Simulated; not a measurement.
The calcium ion Ca4+, 16 electrons, occupied as [Ne] 3s2 3p3.75 4f0.25 (fractional occupations, a model configuration). All-electron calculation, scalar-relativistic Kohn-Sham, SCAN, spin-unpolarised, spherical densities, finite nucleus; meta-GGA in the generalised Kohn-Sham scheme; Fermi nuclear charge, rms radius 3.4776 fm. Program: a radial shooting solver on a logarithmic mesh with Libxc functionals.

Normalised radial functions P(r) = r R(r), r in bohr:

```
   r/bohr * 2p (the largest magnitude, 1.67, reaches the edge; | marks zero)
 0.004897 *
 0.007364 *
  0.01107 |*
  0.01652 | *
  0.02484 |   *
  0.03736 |       *
  0.05574 |              *
  0.08382 |                         *
    0.126 |                                       *
    0.188 |                                                    *
   0.2828 |                                                      *
   0.4252 |                                        *
   0.6344 |                   *
    0.954 |    *
    1.435 |*
     2.14 *
    3.218 *
     4.84 *
     7.22 *
    10.86 *
```

2p: eigenvalue -401.05 eV, 0 radial nodes, <r> = 0.326 bohr, 90 % of the charge inside 0.537 bohr.

The run behind this needed 0.12 s on one thread (processor not recorded).
